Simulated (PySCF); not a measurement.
These 2 structures share the formula C6H10OS. The calculation used PBE0-D3(BJ)/def2-SVP geometry optimisation, gas phase in PySCF 2.14.0. Energies are electronic, without zero-point or thermal terms, for one conformer each. No frequencies were run at this level. Point groups hold within 0.08 Å.

Task: Rank from lowest to highest electronic energy at this level (kcal/mol).
A. `[CH3:1][C:2]1=[CH:3][CH2:4][CH2:5][CH2:6][S@:7]1=[O:8]` with C2–C3–C4–C5 7°, C3–C4–C5–C6 -42°, C4–C5–C6–S7 70°, C5–C6–S7–O8 -166°
B. `[CH3:1][S:2]/[C:3]([CH3:4])=[CH:5]/[C:6]([CH3:7])=[O:8]` with C1–S2–C3–C4 180°, C3–C5–C6–C7 -179°

Result: B (0.0), A (29.6).

As drawn, the lower has a C=O bond, which the higher lacks; the higher has an S=O bond, which the lower lacks.

| SMILES | E (Eh) | E rel (kcal/mol) | dipole (D) | point group | A, B, C (MHz) |
| --- | --- | --- | --- | --- | --- |
| CS/C(C)=C/C(C)=O | -707.22347 | 0.0 | 3.50 | – | 3008, 994.5, 758.1 |
| CC1=CCCC[S@]1=O | -707.17632 | 29.6 | 4.31 | C1 | 2496, 1752, 1115 |

Run times: of two timed runs behind this (PBE0-D3(BJ)/def2-SVP geometry optimisation; inputs of 18 atoms), the shorter needed 75 s of wall time and the longer 80 s, on one thread of AMD EPYC 9R14 (where recorded). Some hosts were shared with other jobs.
